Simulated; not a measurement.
Basis sets compared for Tc(CF3)(CO)5 (TcC₆O₅F₃). Total charge 0; singlet. Geometry PBE-D4/def2-SVP. The program on 4 threads of Intel Xeon on a shared host; times are rough, and most runs start from earlier orbitals.

```xyz
15

Tc   -0.2415   -0.1131   -0.3535
C     0.9730    0.4762    1.4118
F     2.2122   -0.1100    1.4246
F     0.3870    0.1060    2.5960
F     1.2027    1.8192    1.5231
C    -1.3305   -0.6841   -1.9106
O    -1.9664   -1.0227   -2.8166
C    -0.2469    1.8014   -0.9098
O    -0.2376    2.9124   -1.2158
C    -0.1022   -1.9616    0.3877
O    -0.0076   -3.0197    0.8347
C    -1.8458    0.2296    0.7830
O    -2.7621    0.4373    1.4504
C     1.4814   -0.3675   -1.3272
O     2.4846   -0.5034   -1.8780
```

In the def2 sets Tc takes a core potential; there is no spin–orbit coupling.

Binding counts from free atoms (Tc sextet, C triplet, F doublet, O triplet) in the same basis, without a counterpoise term.

```csv
level,functions,energy (Eh),HOMO (eV),LUMO (eV),binding per atom (eV),wall time
PBE-D4/def2-SVP,227,-983.7238,-6.80,-3.04,6.04,7.5 s
PBE0-D4/def2-SVP,227,-983.6176,-8.26,-2.23,5.64,14 s
```

(1) Estimate the rows for PBE-D4/def2-TZVP, PBE0-D4/def2-TZVP (with forces).

Answers

(1) 
```tsv
level	functions	energy (Eh)	HOMO (eV)	LUMO (eV)	binding per atom (eV)	wall time
PBE-D4/def2-TZVP	474	-984.8085	-7.08	-3.24	5.91	19 s
PBE0-D4/def2-TZVP (with forces)	474	-984.7035	-8.38	-2.36	5.54	70 s
```
